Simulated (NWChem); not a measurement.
# C$_{2}$H$_{2}$F$_{2}$O$_{2}$; SMILES FC1(F)OCO1

```xyz
8

F      0.0000    -1.0747    -1.1625
C      0.0000     0.0000    -0.3624
F      0.0000     1.0747    -1.1625
O     -1.0275     0.0000     0.5742
C      0.0000     0.0000     1.5783
O      1.0275     0.0000     0.5742
H      0.0000    -0.9106     2.1845
H      0.0000     0.9106     2.1845
```
Atoms are numbered in this order, from 1.

Level: B3LYP/6-31G* (spherical d) (NWChem), optimised geometry, unscaled harmonic frequencies. 

```json
[
 {"frequency (cm⁻¹)": "174", "IR intensity (km/mol)": "4.3"},
 {"frequency (cm⁻¹)": "357", "IR intensity (km/mol)": "0.0"},
 {"frequency (cm⁻¹)": "482", "IR intensity (km/mol)": "4.5"},
 {"frequency (cm⁻¹)": "558", "IR intensity (km/mol)": "0.2"},
 {"frequency (cm⁻¹)": "588", "IR intensity (km/mol)": "3.1"},
 {"frequency (cm⁻¹)": "770", "IR intensity (km/mol)": "1.7"},
 {"frequency (cm⁻¹)": "954", "IR intensity (km/mol)": "7.5"},
 {"frequency (cm⁻¹)": "1007", "IR intensity (km/mol)": "6.8"},
 {"frequency (cm⁻¹)": "1094", "IR intensity (km/mol)": "250.5"},
 {"frequency (cm⁻¹)": "1103", "IR intensity (km/mol)": "0.0"},
 {"frequency (cm⁻¹)": "1135", "IR intensity (km/mol)": "148.0"},
 {"frequency (cm⁻¹)": "1152", "IR intensity (km/mol)": "7.5"},
 {"frequency (cm⁻¹)": "1252", "IR intensity (km/mol)": "327.2"},
 {"frequency (cm⁻¹)": "1320", "IR intensity (km/mol)": "461.5"},
 {"frequency (cm⁻¹)": "1420", "IR intensity (km/mol)": "54.2"},
 {"frequency (cm⁻¹)": "1587", "IR intensity (km/mol)": "1.3"},
 {"frequency (cm⁻¹)": "3083", "IR intensity (km/mol)": "49.2"},
 {"frequency (cm⁻¹)": "3151", "IR intensity (km/mol)": "35.4"}
]
```

```yaml
zero_point_energy: 30.3 kcal/mol
thermal correction to the enthalpy at 298.15 K (with zero-point energy): 33.8 kcal/mol
heat capacity Cv: 15.9 cal/(mol K)
entropy at 298.15 K and 1 atm (symmetry number 2): 70.0 cal/(mol K)
dipole_moment: 2.35 D
```

Rigid rotor and harmonic oscillator.
